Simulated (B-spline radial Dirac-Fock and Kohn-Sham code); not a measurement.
Model: configuration-average Dirac-Fock orbitals. Program: a radial B-spline solver.

Question: This computed X-ray form factor belongs to an atom or ion in its tabulated ground configuration. Which?

| sin θ/λ (Å⁻¹) | f₀ |
| --- | --- |
| 0.1 | 101.619 |
| 0.25 | 88.533 |
| 0.6 | 60.523 |
| 0.7 | 55.085 |
| 1.1 | 40.365 |
| 1.4 | 33.568 |
| 1.6 | 29.948 |
| 2 | 23.871 |
| 6 | 7.021 |

Answer: Mt⁴⁺, with 105 electrons in [Rn] 5f14 6d5. f₀ tends to the number of electrons as s goes to zero, which the first rows give only roughly, and the rate of fall reflects the nuclear charge, 109.

Question: This computed X-ray form factor belongs to an atom or ion in its tabulated ground configuration. Which?

| sin θ/λ (Å⁻¹) | f₀ |
| --- | --- |
| 0.07 | 35.500 |
| 0.1 | 34.997 |
| 0.19 | 32.667 |
| 0.39 | 25.811 |
| 0.56 | 21.033 |
| 0.66 | 18.900 |
| 1.13 | 11.703 |
| 1.35 | 9.349 |
| 2.73 | 4.565 |

Answer: Tc⁷⁺, with 36 electrons in [Ar] 3d10 4s2 4p6. f₀ tends to the number of electrons as s goes to zero, which the first rows give only roughly, and the rate of fall reflects the nuclear charge, 43.

Question: This computed X-ray form factor belongs to an atom or ion in its tabulated ground configuration. Which?

```csv
sin θ/λ (Å⁻¹),f₀
0.2,43.211
0.3,42.257
0.5,39.428
0.6,37.665
0.7,35.754
1,29.754
1.1,27.842
1.2,26.038
1.4,22.846
```

Answer: Rn⁴²⁺, with 44 electrons in [Kr] 4d8. f₀ tends to the number of electrons as s goes to zero, which the first rows give only roughly, and the rate of fall reflects the nuclear charge, 86.

Question: This computed X-ray form factor belongs to an atom or ion in its tabulated ground configuration. Which?

```
sin θ/λ (Å⁻¹)      f₀
         0.05  19.701
          0.1  18.862
          0.2  16.185
          0.3  13.254
         0.45   9.898
          1.1   5.309
          1.6   3.313
            3   1.339
          3.5   1.171
```

Answer: Ti²⁺, with 20 electrons in [Ar] 3d2. f₀ tends to the number of electrons as s goes to zero, which the first rows give only roughly, and the rate of fall reflects the nuclear charge, 22.
